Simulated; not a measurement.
Reactions of C$_{2}$H$_{6}$SeSi$_{2}$ (`C=C1[Se][SiH]1[SiH3]`).

Program: an electronic-structure code. Geometries: PBE0-D4/def2-TZVP. ΔE: electronic, gas phase. CCSD(T)/CBS is the MP2 limit (def2-TZVPP, def2-QZVPP) plus CCSD(T) − MP2 in def2-TZVPP, frozen cores. This one scheme is used for every species. Functionals use def2-TZVPP. B3LYP here is the variant with VWN-RPA as its local correlation; programs differ in this. def2 core potentials past Kr. For Cd, Ga, Sb, Sc, Se outer-core shells are correlated without core-valence functions, which leaves a few kJ/mol of doubt a bond. Scalar relativity is left out up to krypton. One conformer a species, not always the lowest.

| reaction | CCSD(T)/CBS(def2) (eV) |
| --- | --- |
| `C=C1[Se][SiH]1[SiH3]` + `[NH2][SbH2]` → `[SiH3][NH][SbH2]` + `C=C1[SiH2][Se]1` | -0.48 |
| `C=C1[Se][SiH]1[SiH3]` + `[NH2][Cd][OH]` → `[NH2][Cd][O][SiH3]` + `C=C1[SiH2][Se]1` | ? |
| `C=C1[Se][SiH]1[SiH3]` + `[OH][Sc]([F])[Cl]` → `[F][Sc]([Cl])[O][SiH3]` + `C=C1[SiH2][Se]1` | ? |
| `C=C1[Se][SiH]1[SiH3]` + `[NH2][GaH][OH]` → `[NH2][GaH][O][SiH3]` + `C=C1[SiH2][Se]1` | -0.97 |
| `C=C1[Se][SiH]1[SiH3]` + `OC[SiH2]S` → `[SiH3]OC[SiH2]S` + `C=C1[SiH2][Se]1` | -0.79 |
| `C=C1[Se][SiH]1[SiH3]` + `NC=O` → `O=CN[SiH3]` + `C=C1[SiH2][Se]1` | -0.42 |

(1) Fill in the missing values. (Best estimate.)

Largest T1 diagnostic: 0.016, for `NC=O`.

Results:

(1) Computed: `C=C1[Se][SiH]1[SiH3]` + `[NH2][Cd][OH]` → `[NH2][Cd][O][SiH3]` + `C=C1[SiH2][Se]1`: -1.00 eV; `C=C1[Se][SiH]1[SiH3]` + `[OH][Sc]([F])[Cl]` → `[F][Sc]([Cl])[O][SiH3]` + `C=C1[SiH2][Se]1`: -1.03 eV.

Wall times of runs on species here (5 to 13 atoms): PBE0-D4/def2-TZVPP single point (14 runs), 0.3 to 6 s each on 2 to 4 threads; PBE0-D4/def2-TZVP vibrational analysis (13 runs), 7 s to 4.9 min each on 2 to 4 threads, plus one NVIDIA H100 GPU for one of the runs. They ran on various AMD EPYC, Arm Neoverse and Intel Xeon processors (where recorded). Some hosts and some GPUs were shared with other jobs. The program was a development build.
